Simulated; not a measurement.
`[SiH3][CH]([SiH3])[GaH2]` → `[SiH3][CH2][GaH2]` + `[SiH2]`  (silylene formation by 1,1-elimination)

Gas-phase electronic energies from the program, PBE0-D4/def2-TZVP geometries. CCSD(T)/CBS adds triple-zeta CCSD(T) − MP2 to the extrapolated MP2 energy (def2 sets, frozen cores). This one scheme is used for every species. Functionals use def2-TZVPP. For Ga outer-core shells are correlated without core-valence functions, which leaves a few kJ/mol of doubt a bond. Scalar relativity is left out up to krypton.

| level | ΔE (kJ/mol) |
| --- | --- |
| BLYP-D4 | 234.6 |
| CAM-B3LYP | 238.9 |

What does CCSD(T)/CBS give? (Estimate.)

The program gave: +254.2 kJ/mol. The listed levels differ from it by -19.6, -15.3 kJ/mol.

What do rigid-rotor, harmonic-oscillator terms from PBE0-D4/def2-TZVP frequencies (298.15 K, 1 bar) make of the CCSD(T)/CBS value? (Best estimate.)

The program gave: ΔZPE = -10.2 kJ/mol, ΔH = +247.5 kJ/mol, ΔS = 147 J/(mol·K), ΔG = +203.6 kJ/mol. Modes under 50 cm⁻¹ make the entropy rough.

Largest T1 diagnostic among the species: 0.014.

From BLYP to BHLYP (50 % exact exchange), in def2-TZVPP and without D4, ΔE moves by +28.6 kJ/mol. In def2-TZVPP, CCSD(T) changes the Hartree–Fock value by +22.8 kJ/mol (the triples alone add +6.3 kJ/mol) and MP2 changes it by +44.9 kJ/mol.

CCSD(T)/CBS has its own doubt, a few kJ/mol and more with outer-core shells, so smaller differences from it don't rank the levels.

Wall times of runs on species here (3 to 13 atoms): BLYP-D4/def2-TZVPP single point (3 runs), 0.25 to 3.3 s each; PBE0-D4/def2-TZVP vibrational analysis (3 runs), 0.9 s to 3.9 min each. They ran on 2 to 4 threads of Arm Neoverse V1 or Arm Neoverse V2 (where recorded). Some hosts were shared, so the times are rough. The program was a development build.
